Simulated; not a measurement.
All-electron atom: neutral niobium in [Kr] 4d4 5s1 (the NIST ground configuration). All-electron calculation, scalar-relativistic Kohn-Sham, SOGGA, spin-polarised, spherical densities, point nucleus; open shells are filled with parallel spins first (spin-orbit coupling, left out, can overturn this in heavy ions). Program: a radial shooting solver on a logarithmic mesh with Libxc functionals.

Local quantities along the radius. ELF = 1/(1 + alpha^2) is the electron localisation function; alpha = (tau - tau_W)/tau_unif compares the Pauli kinetic energy density with that of the uniform gas (summed over spins). tau is taken from the large components.

```
   r/bohr * ELF (the largest magnitude, 1, reaches the edge; | marks zero)
 0.002528 |                                                      *
 0.002919 |                                                      *
 0.003399 |                                                      *
 0.003925 |                                                      *
 0.004533 |                                                      *
 0.005235 |                                                      *
 0.006046 |                                                      *
 0.007038 |                                                      *
 0.008128 |                                                      *
 0.009387 |                                                      *
  0.01084 |                                                      *
  0.01262 |                                                      *
  0.01458 |                                                      *
  0.01683 |                                                     *
  0.01944 |                                                     *
  0.02245 |                                                    *
  0.02614 |                                                 *
  0.03019 |                                             *
  0.03486 |                                     *
  0.04026 |                           *
  0.04687 |                   *
  0.05413 |                *
  0.06251 |                  *
  0.07219 |                       *
  0.08338 |                                *
  0.09706 |                                      *
   0.1121 |                                         *
   0.1295 |                                         *
   0.1495 |                                   *
   0.1741 |                         *
    0.201 |                *
   0.2321 |               *
   0.2681 |                      *
   0.3096 |                                 *
   0.3605 |                                        *
   0.4163 |                                          *
   0.4808 |                                        *
   0.5552 |                               *
   0.6464 |                 *
   0.7465 |          *
   0.8621 |              *
   0.9956 |                             *
     1.15 |                                        *
    1.339 |                                         *
    1.546 |                                     *
    1.785 |                             *
    2.062 |                      *
      2.4 |                   *
    2.772 |                   *
    3.201 |                     *
    3.697 |                     *
     4.27 |                    *
    4.971 |                *
    5.741 |          *
     6.63 |     *
    7.657 | *
    8.914 *
    10.29 *
    11.89 *
```

On this mesh the ELF has minima near r = 0.054, 0.23, 0.75, 2.4 bohr, which separate the shells, and maxima near 0.11 (0.77), 0.42 (0.78), 1.3 (0.76), 3.7 (0.41).

Time and hardware: the run behind this took 0.2 s of wall time on one thread of Arm Neoverse V2. The host was shared with other jobs, which can slow a run.
